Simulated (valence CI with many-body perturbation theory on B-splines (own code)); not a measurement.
Values are calculated unless marked as measured or tabulated.
## Tl58+: what the settings do

Level of theory: valence CI with perturbative core correlation (CI+MBPT): five valence electrons over a frozen Dirac-Fock core [Ar], a basis of 6 s, 6 p, 5 d, 5 f, 1 g functions for each j, with the one-electron correlation potential Σ1 (screened to all orders), the two-electron term Σ2, the three-electron term Σ3, Breit, model QED; selected single and double excitations, second order for the rest, scaled by the run's own slope (own B-spline code, finite nucleus).

No measured spectrum was set against this ion. As an estimate, large intervals hold to a few tenths of a per cent, small ones and those within an open d or f shell to about a per cent. Among the levels kept, up to 430 cm⁻¹ of a level comes from second order outside the variational space, and about a tenth of that is noise between levels of different J, which matters for small intervals. Only levels of the ground parity were solved; by the run's estimate the other parity begins above the list, which can be wrong where configurations are misplaced.

The reference run has the lowest level (3d3/2^4 3d5/2) J=5/2 and an ionisation energy of 5969.84 eV. Its largest variational space holds 10000 state functions.

Levels are named by their leading jj configuration (3d3/2^4 stands for four electrons in 3d with j = 3/2), which in mixed levels can hold well under half, so a name can repeat and another be missing. Letters in brackets count levels of one name in rising energy.

Changed runs:
A. lowest core n in screening and Σ2 1 → 3; shift of the energy in Σ1 (hartree) 0 → 44.1
B. highest l in the core sums 6 → 7
C. logarithmic knot step 0.27 → 0.2; scale of Σ1 1 → 0
D. start configuration 3d5 → 4d5 (bad on purpose)

Excitation energies of the reference run in cm⁻¹, and shifts in cm⁻¹:

```
                      Level  Reference      A       B      C
(3d3/2^3 3d5/2^2) J=5/2 [a]     767196  +2140    -2.2  -2678
(3d3/2^3 3d5/2^2) J=7/2 [a]     868673  +2212    -2.0  -2690
   (3d3/2^3 3d5/2^2) J=11/2     876953  +2492    -1.9  -2679
(3d3/2^3 3d5/2^2) J=3/2 [a]     888683  +1862    -2.0  -2716
    (3d3/2^3 3d5/2^2) J=9/2     931817  +2404    -1.9  -2725
(3d3/2^3 3d5/2^2) J=5/2 [b]     969534  +2112    -1.9  -2763
(3d3/2^3 3d5/2^2) J=7/2 [b]    1007650  +2246    -1.9  -2761
    (3d3/2^3 3d5/2^2) J=1/2    1011310  +2001    -2.0  -2844
(3d3/2^3 3d5/2^2) J=3/2 [b]    1176100  +1317    -1.7  -2926
(3d3/2^2 3d5/2^3) J=5/2 [a]    1625080  +3946    -4.1  -5347
   (3d3/2^2 3d5/2^3) J=11/2    1705510  +4529    -4.0  -5377
(3d3/2^2 3d5/2^3) J=7/2 [a]    1705600  +4239    -4.1  -5394
     Ionisation energy (eV)    5969.84  +0.19  -0.018  -2.26
```

Run D: It gave no result: the start configuration must fill the lowest shells above the core. The program said: "4d is not the lowest shell of its kind above the core".

Timing: 4 of the runs behind this took 13 to 20 s of wall time each, on one thread of Intel Xeon 6975P-C (Granite Rapids). The hosts were shared with other jobs, which can slow a run.
